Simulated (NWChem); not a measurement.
System: AlH$_{3}$SOCl$_{2}$; SMILES of its parts S.[OH][Al]([Cl])[Cl]

Input file for NWChem:

```
start job
memory heap 200 mb stack 900 mb global 1100 mb
geometry units angstroms noautosym nocenter noautoz
  Al     0.229533     0.136919    -0.432055
  Cl    -0.058392     2.084189     0.380076
  Cl     1.835617    -0.988370     0.398151
  O     -0.239974    -0.161274    -2.061060
  H      0.280549     0.187445    -2.795865
  S     -1.729032    -1.073874     0.533105
  H     -2.651625    -0.510361    -0.276323
  H     -1.603865    -2.175154    -0.238523
end
basis spherical
  Al library pcsseg-1
  Cl library pcsseg-1
  O library pcsseg-1
  H library pcsseg-1
  S library pcsseg-1
end
dft
  xc pbe0
  iterations 150
end
property
  shielding
end
task dft property
```

Structure relaxed at the B3LYP/6-31G* (spherical d) level.

GIAO values for the isolated, static molecule; σ is the absolute isotropic shielding, δ = σ(reference) − σ with the isolated reference molecule computed at the same levels (1H: tetramethylsilane, 17O: water).

Atoms are numbered as in the input.

**Question.** Predict the main results of this run. (PBE0/pcSseg-1, GIAO.) Quantities: σ Al1 (ppm); σ Cl2 (ppm); σ Cl3 (ppm); δ O4 (ppm); σ S6 (ppm); δ H7 (ppm); δ H8 (ppm).

**Answer.** 
- σ Al1 (ppm) = 461.6
- σ Cl2 (ppm) = 943.1
- σ Cl3 (ppm) = 942.2
- δ O4 (ppm) = 50.2
- σ S6 (ppm) = 660.2
- δ H7 (ppm) = 3.02
- δ H8 (ppm) = 3.02
